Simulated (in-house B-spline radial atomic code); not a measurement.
**The berkelium ion Bk³⁺: [Ar] (3d3/2)3 (3d5/2)6 4s2 4p6 4d10 4f14 5s2 5p6 5d10 5f9 6s2 6p6 (with a hole in an inner shell)**

All numbers are computed (Dirac-Kohn-Sham PBE, spherical fractional occupations; Fermi nucleus of rms radius 5.81532 fm) with a radial B-spline atomic code at the basis-set limit, not measured.

Effective charges: Z_r = [3n² - l(l+1)]/(2<r>) from the radius, Z_e = n√(-2ε) from the energy, and Slater's rules. Values are occupation-weighted means over j. An effective charge above Z reflects the relativistic contraction of the inner shells.

```
shell  electrons   ε (eV)  <r> (bohr)     Z_r    Z_e  Slater
   1s          2  -131860     0.01261  119.00  98.45   96.70
   2s          2   -25264     0.05201  115.36  86.18   92.85
   2p          6   -21114     0.04903  101.97  78.79   92.85
   3s          2  -6556.9      0.1354   99.72  65.86   85.75
   3p          6  -5395.5      0.1396   89.56  59.74   85.75
   3d          9  -4255.6      0.1291   81.31  53.06   76.20
   4s          2  -1754.7      0.2918   82.25  45.43   70.10
   4p          6  -1367.3      0.3136   73.34  40.10   70.10
   4d         10  -947.86      0.3262   64.39  33.39   58.85
   4f         14   -547.3      0.3157   57.01  25.37   47.45
   5s          2  -421.28      0.5957   62.95  27.82   40.35
   5p          6  -295.39      0.6667   54.75  23.30   40.35
   5d         10   -154.9      0.7754   44.50  16.87   26.85
   6s          2  -82.563       1.305   41.38  14.78   12.60
   6p          6   -52.14       1.598   33.17  11.75   12.60
   5f          9  -33.266       1.119   28.15   7.82   17.20
```

The least bound orbital is 5f7/2 at -32.51 eV, while the most diffuse is 6p3/2 (<r> = 1.676 bohr against 1.132 bohr): energy order and size order differ. The part-filled 3d shell lies below the filled 6p shell in orbital energy.

For the 1s electron the small component carries 14.4 % of the norm, the zero-frequency Breit interaction raises the level by 617.1 eV, self-energy by 436.3 eV, and vacuum polarisation lowers it by 118 eV.

Cost: the calculation behind this took 1.4 s of wall time on one thread (processor not recorded).
